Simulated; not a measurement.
Calculated with an electronic-structure code (gas phase, PBE0-D4/def2-TZVP geometries, no zero-point term in ΔE). CBS: MP2 limit from def2 TZ/QZ plus the TZ coupled-cluster correction, frozen cores. DFT in def2-TZVPP. One conformer a species, not always the lowest.

Reaction (ligand exchange at a B–C bond): `BC[SiH2]Cl` + `[BH2][AlH][OH]` → `B[O][AlH][BH2]` + `C[SiH2]Cl`

CCSD(T)/CBS gives -125.4 kJ/mol.

**Question.** Another level gave -136.3 kJ/mol. Which?
A. BLYP/def2-TZVPP
B. HF/def2-TZVPP
C. revPBE-D4/def2-TZVPP
D. PBE-QIDH/def2-TZVPP

**Answer.** A. BLYP -136.3, PBE-QIDH -125.7, revPBE-D4 -120.1, HF/def2-TZVPP -143.8 kJ/mol.

Largest T1 diagnostic among the species: 0.014.

Leaving LDA and LC-ωPBE aside and taking each functional with its dispersion term where it has one, the values, not all of them listed here, spread over 16.4 kJ/mol, from BHLYP-D4 to revPBE-D4. At CCSD(T), def2-SVP lies −20.1 kJ/mol from the extrapolated value and def2-TZVPP −1.4 kJ/mol. In def2-TZVPP, CCSD(T) changes the Hartree–Fock value by +17.0 kJ/mol (the triples alone add +1.7 kJ/mol) and MP2 changes it by +18.6 kJ/mol.

CCSD(T)/CBS has its own doubt, a few kJ/mol and more with outer-core shells, so smaller differences from it don't rank the levels.

Wall times of runs on species here (7 to 10 atoms): CCSD(T)/def2-SVP single point (4 runs), 0.9 to 3.8 s each; PBE0-D4/def2-TZVP vibrational analysis (4 runs), 46 s to 2.9 min each. They ran on 2 threads of Arm Neoverse V1 or Arm Neoverse V2 (where recorded). Some hosts were shared with other jobs. The program was a development build.
